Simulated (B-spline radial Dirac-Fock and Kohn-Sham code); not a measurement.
Ds³³⁺: scattering cross sections and density moments

System: darmstadtium as Ds³³⁺ in the configuration [Xe] 4f14 5d9 (predicted ground configuration).

These are calculated numbers from a radial B-spline solver; the model is configuration-average Dirac-Fock orbitals.

```
Sum of ⟨r⟩                          : 19.66 bohr
Sum of ⟨r²⟩                         : 8.094 bohr²
Sum of ⟨1/r⟩                        : 1086.5 per bohr
Langevin diamagnetic susceptibility : -6.41 × 10⁻⁶ cm³/mol
Lamb shielding (α²/3)Σ⟨1/r⟩         : 19290 ppm
```

Coherent scattering is the Thomson cross section weighted by f₀², without anomalous dispersion; incoherent scattering is Klein-Nishina weighted by S. The Lamb formula is the non-relativistic shielding expression. Electron correlation is left out. A dash stands where the photon energy is too low for the impulse approximation behind that column.

```
hν (keV)  coherent (b)  incoherent (b)  incoherent per electron (b)
       1          3924               –                            –
       2          3866               –                            –
 17.4793          1675           11.68                        0.152
      20          1460           13.24                        0.172
      30         906.7           17.97                        0.233
     100         155.0           27.83                        0.361
     200         48.52           26.99                        0.351
    1000         2.575           15.90                        0.206
```

Incoherent scattering overtakes coherent scattering between 200 and 1000 keV.
